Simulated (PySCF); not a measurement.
What does the PBE0-D3(BJ)/def2-SVP structure of GeBr2Me2 (`[CH3][Ge]([CH3])([Br])[Br]`) look like in three dimensions?

Z-matrix in Å and degrees, rows numbered from 1:
```
Ge
Br  1  2.3184
Br  1  2.3147  2  107.85
C   1  1.9366  2  108.03  3  -116.18
H   4  1.0993  1  109.67  2   -64.62
H   4  1.0995  1  109.45  2   174.85
H   4  1.0981  1  109.40  2    55.29
C   1  1.9369  2  108.03  3   116.39
H   8  1.0998  1  109.49  2   178.58
H   8  1.0994  1  109.55  2    58.21
H   8  1.0981  1  109.52  2   -61.76
```

Ge1 (germanium bonded to 2 Br and 2 C) is distorted tetrahedral (angles from 107.7° to 117.0°).

Method used: PySCF 2.14.0, PBE0-D3(BJ)/def2-SVP geometry optimisation, gas phase.

Point group: near C2v, missed by 0.13 Å at most; the miss may be what the optimiser left on a soft mode (C2 holds within 0.08 Å). Not checked by PBE0-D3(BJ)/def2-SVP frequencies.


Give a GFN2-xTB geometry of methanethiol, `CS`.

```
atom  x, y, z in Å
C1    -0.504   -0.013    0.009
S2     1.126    0.791   -0.113
H3    -0.591   -0.522    0.964
H4    -1.241    0.780   -0.058
H5    -0.631   -0.709   -0.815
H6     1.845   -0.326   -0.009
```

Orientation and origin are arbitrary. Atoms count from 1 in this order. 

Bonds between heavy atoms (Å): C1–S2 1.822.

Structure optimised with GFN2-xTB, isolated species.

Point group: Cs (tolerance 0.08 Å). Whether it is a minimum is left open (no frequencies).

These are computed values.


What does the GFN2-xTB structure of `N#CC(=O)C` look like in three dimensions?

```
atom  x, y, z in Å
C1    -0.9251   -0.2068    0.1106
C2     0.3060    0.6407   -0.0351
O3     0.3357    1.8422   -0.0315
C4     1.5094   -0.1687   -0.1906
N5     2.4400   -0.8235   -0.3108
H6    -0.8201   -0.8597    0.9763
H7    -1.0351   -0.8404   -0.7689
H8    -1.8017    0.4258    0.2253
```

Any rigid rotation of these coordinates is as good. Atoms count from 1 in this order. The 2 C–C bonds span 1.459 Å (C2–C4, drawn single) to 1.502 Å (C1–C2, drawn single), a spread of 0.043 Å. The 5 heavy atoms lie in one plane (0.000 Å rms).

Bonds between heavy atoms (Å): C1–C2 1.502, C2=O3 1.202, C2–C4 1.459, C4≡N5 1.144.

Structure optimised with GFN2-xTB, isolated species.

Point group: Cs (every atom within 0.08 Å of its image). GFN2-xTB frequencies: not computed here.


Give a PBE0-D3(BJ)/def2-SVP geometry of `N#CSC#N` (sulfur dicyanide).

```xyz
5
C2N2S angstrom
N     -2.3065    0.1147    0.1733
C     -1.1843    0.2221    0.4476
S      0.4146    0.4437    0.9793
C      1.2467   -0.2280   -0.3413
N      1.9044   -0.6630   -1.1921
```

Orientation and origin are arbitrary. Atoms count from 1 in this order. The 5 heavy atoms lie in one plane (0.000 Å rms). S3 (sulfur bonded to 2 C) is bent (angle 99.6°).

Bonds between heavy atoms (Å): N1≡C2 1.160, C2–S3 1.699, S3–C4 1.699, C4≡N5 1.160.

The calculation used PBE0-D3(BJ)/def2-SVP geometry optimisation, gas phase in PySCF 2.14.0.

Point group: C2v (tolerance 0.08 Å). No PBE0-D3(BJ)/def2-SVP frequencies stand behind this structure, so it isn't proved a minimum.

Cost: 4 timed runs behind this (inputs of 5 to 11 atoms) needed 2.4 s to 3.1 min of wall time each, on one thread of Intel Xeon Platinum 8375C or Intel Xeon at 2.5 GHz (where recorded). Some hosts were shared with other jobs, which can slow a run.
